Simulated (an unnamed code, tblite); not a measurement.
Cost and result up the ladder for CuCp(CO) (C₆H₅CuO) (13 atoms). The state is a singlet with charge 0. Geometry: PBE-D4/def2-SVP.

```xyz
13

Cu    0.632    0.675    0.503
C    -1.294   -0.392    0.518
C    -0.228   -1.351    0.469
C     0.508   -1.135   -0.744
C    -0.104   -0.042   -1.444
C    -1.217    0.417   -0.664
H    -2.043   -0.301    1.314
H    -0.019   -2.122    1.221
H     1.378   -1.711   -1.082
H     0.217    0.364   -2.411
H    -1.897    1.235   -0.931
C     1.688    1.810    1.348
O     2.377    2.555    1.902
```

The unnamed code on 4 threads of Intel Xeon on a shared host; xTB runs through tblite. Times are rough, summed over both states, and most runs start from the orbitals of an earlier one. No level here is sound enough to serve as a yardstick. The other state is a doublet.

The xTB rows come from tblite. Correlated methods freeze 16 core orbitals. The rows differ in basis, and correlated rows in double-zeta sets carry the largest basis error. HOMO above LUMO, or a gap near zero within one spin, warns that the state may not be the lowest or that an electron is smeared out.

Run but left out: MP2/def2-SVP (charge +1 doublet: ⟨S²⟩ 0.92, where a pure state has 0.75).

Correlated methods converge slowly with the basis, most of all in double-zeta sets.

Raw xTB energies of ions are shifted by several eV.

```tsv
level	functions	wall time	vertical IE (eV)	remarks
GFN2-xTB	42	–	12.63	–
GFN1-xTB	47	–	13.75	–
revPBE-D4/def2-TZVP (with forces)	292	72 s	8.15	gap within one spin near zero (+1 doublet)
CCSD(T)/def2-SVP	154	6.8 min	7.76	spin-contaminated (⟨S²⟩ 0.92) (+1 doublet), test for broken spin undecided (singlet)
```
